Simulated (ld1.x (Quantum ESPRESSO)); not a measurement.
promethium: ultrasoft pseudisation with PBE, fully relativistic reference atom.

```
Element                 : promethium
Generator               : ld1.x (Quantum ESPRESSO) 7.5
Type                    : ultrasoft
Functional              : PBE
Relativity              : fully relativistic
Frozen core             : [Kr] 4d10
Valence charge          : 15
Reference configuration : 4f5 5s2 5p6 5d0 6s2 6p0
Partial waves           : 5s (bound): rcut 1.85, rcutus 2.10 bohr; 6s (bound): rcut 1.85, rcutus 2.10 bohr; 5p (bound): rcut 2.55, rcutus 3.05 bohr; 6p (bound, empty): rcut 2.55, rcutus 3.05 bohr; 5d (bound, empty): rcut 3.00, rcutus 3.30 bohr; 5d channel at 0.2 Ry: rcut 3.00, rcutus 3.30 bohr; 4f (bound): rcut 0.70, rcutus 0.80 bohr; 4f channel at 0.4 Ry: rcut 0.70, rcutus 0.80 bohr
Local potential         : all-electron potential smoothed inside 2.60 bohr (lloc = -1)
Core correction         : Bessel-smoothed model core, default radius (core density twice the valence density)
Augmentation charge     : PSQ, inside the norm-conserving radii
```

Open shells are filled in proportion to 2j + 1 (rel_dist='average').

All-electron outer shells of the reference configuration (PBE, scalar-relativistic, ld1.x):

```csv
shell,level (eV),outermost node (bohr),outermost maximum (bohr)
4p,-236.70,0.31,0.58
4d,-122.76,0.29,0.60
5s,-41.87,0.70,1.29
5p,-22.67,0.75,1.46
6s,-3.54,1.74,3.72
4f,-2.15,–,0.64
5d,-1.80,0.86,2.20
6p,-1.22,2.10,5.02
```

Results:

| Quantity | Value |
| --- | --- |
| Configuration tests | test run stopped at test 3 of 7 (negative rho) |
| Lowest eigenvalue of the overlap operator | -10551.52 (p1/2 channel); it is negative, so in a basis up to 400 Ry S is not positive definite and the file is unfit for use |
| Density cutoff estimated by the generator | 1063 Ry |

The ghost test of this file was not conclusive. Its overlap operator is not positive definite in a basis up to 400 Ry (lowest eigenvalue s -0.51, p1/2 -10551.52, p3/2 -3.99), so the file is unfit for use: the generalised eigenproblem breaks down once the basis is large enough, and its test numbers describe a broken file.

Generation and tests took about 4.8 s on one core of a shared server CPU.
